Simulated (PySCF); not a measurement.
A series of substituents X on one scaffold: allenyl-X. Isolated molecules, 0 K electronic values unless said otherwise. One relaxed conformer stands for each flexible species; it need not be the lowest. Strings in code marks are SMILES.

Level of theory: PySCF with ωB97X-D3(BJ)/def2-TZVP // PBE0-D3(BJ)/def2-TZVP. All candidates: neutral, multiplicity 1. Excitations are Tamm–Dancoff values on a coarser integration grid. The basis has no diffuse functions, so Rydberg states are missing or too high.

```json
{
  "HOMO": "-10.53 eV",
  "T1 excitation (TDA)": "4.19 eV",
  "HOMO–LUMO gap": "11.28 eV"
}
```

Task: Identify which member has these values.
(A) `C=C=CCO`
(B) `C=C=CC#N`
(C) `C=C=CC=C`
(D) `C=C=CCF`

Result: B, `C=C=CC#N`. The others give `C=C=CC=C`: -8.92 eV, 3.53 eV, 10.33 eV; `C=C=CCF`: -10.27 eV, 4.79 eV, 12.42 eV; `C=C=CCO`: -9.95 eV, 4.79 eV, 12.19 eV
